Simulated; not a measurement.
Pb59+, configuration [Ne] 3s2 3p5 3d5 4f1 (not the ground configuration).

All-electron calculation, Dirac Kohn-Sham, PBEsol, spin-unpolarised, spherical densities, point nucleus; open shells fill j = l - 1/2 first. Program: a radial shooting solver on a logarithmic mesh with Libxc functionals.

Energy parts (eV):
part                       energy
total                  -474661.29
kinetic                 565772.58
electron-nucleus      -1097596.11
Hartree                  63418.67
exchange-correlation     -6256.43

Orbitals (lengths in bohr, moments of r in powers of bohr):
| orbital | occ. | eigenvalue (eV) | <1/r> |
|---|---|---|---|
| 1s1/2 | 2 | -92122.58 | 101.4 |
| 2s1/2 | 2 | -19763.19 | 25.22 |
| 2p1/2 | 2 | -19174.83 | 25.13 |
| 2p3/2 | 4 | -16959.77 | 20.08 |
| 3s1/2 | 2 | -7400.978 | 9.712 |
| 3p1/2 | 2 | -7160.138 | 9.619 |
| 3p3/2 | 3 | -6608.985 | 8.278 |
| 3d3/2 | 4 | -6253.347 | 8.151 |
| 3d5/2 | 1 | -6130.494 | 7.852 |
| 4f5/2 | 1 | -3137.561 | 4.032 |
| 4f7/2 | 0 | -3120.836 | 3.988 |

The highest occupied level is 4f5/2 at -3137.6 eV. The density falls to 0.001 e/bohr^3 at r = 0.73 bohr. Summed over all electrons, <r^2> = 0.4741 bohr^2, which gives a Langevin (diamagnetic) susceptibility term of -0.375 x 10^-6 cm^3/mol.

Run time: the calculation behind this needed 0.08 s on one thread (processor not recorded).
